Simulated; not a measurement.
## One step, several reactants

1,2-elimination: in every member these bonds form or tighten: C–H; these break or loosen: B–C, H–O. Only the spectator groups change.

Gas-phase electronic energies, without zero-point energy, by CCSD(T) at an estimated basis limit (MP2 extrapolated from triple and quadruple zeta, plus CCSD(T) − MP2 in triple zeta); the program, def2-TZVPP and QZVPP, frozen cores, on PBE0-D4/def2-TZVP structures. Extrapolation: Hartree–Fock as exp(−7.88 √X), correlation as X^−2.97. All energies, in kJ/mol, count from the reactant; the end structure is reached by relaxing down from the saddle. Brackets give SMILES, or, where every atom is bracketed, only which atoms are joined. Steps whose reference was doubtful or whose search ended elsewhere are left out.

| reactants | products | saddle | end structure | saddle by PBE0-D4/TZ |
| --- | --- | --- | --- | --- |
| CH₄BFO ([CH3][B]([OH])[F]) | BOF + CH₄ | ? | 111.3 | 270.9 |
| CH₅BO ([CH3][BH][OH]) | BHO ([BH][O]) + CH₄ | 265.5 | 42.4 | 254.1 |
| C₂H₆BClO ([CH3][CH2][B]([OH])[Cl]) | C₂H₆ (CC) + BClO | 272.7 | 82.0 | 259.7 |
| C₂H₇BO ([CH3][CH2][BH][OH]) | BHO ([BH][O]) + C₂H₆ (CC) | 260.4 | 37.8 | 248.9 |

**Question.** What is the height of the saddle for CH₄BFO ([CH3][B]([OH])[F])? (Judge from chemistry; the value comes from the calculation.)

**Answer.** By the calculation: 284.4 kJ/mol relative to the reactant, the highest of the series.

**Question.** How do the PBE0-D4 saddles lie against the coupled-cluster estimate?

**Answer.** All lower, by 11.4 to 13.4 kJ/mol.

No T1 diagnostic of these runs exceeds 0.016.

For scale, one of the runs: CCSD(T)/def2-TZVPP, 250 basis functions, launched by `dft run in.yaml --threads 4 --pin off --events-out ev --progress --plain --max-ram 9574MiB`. The run took 110 s on 4 CPU threads of an Arm Neoverse V2 (shared host), with 5.5 GiB of host memory at its peak.
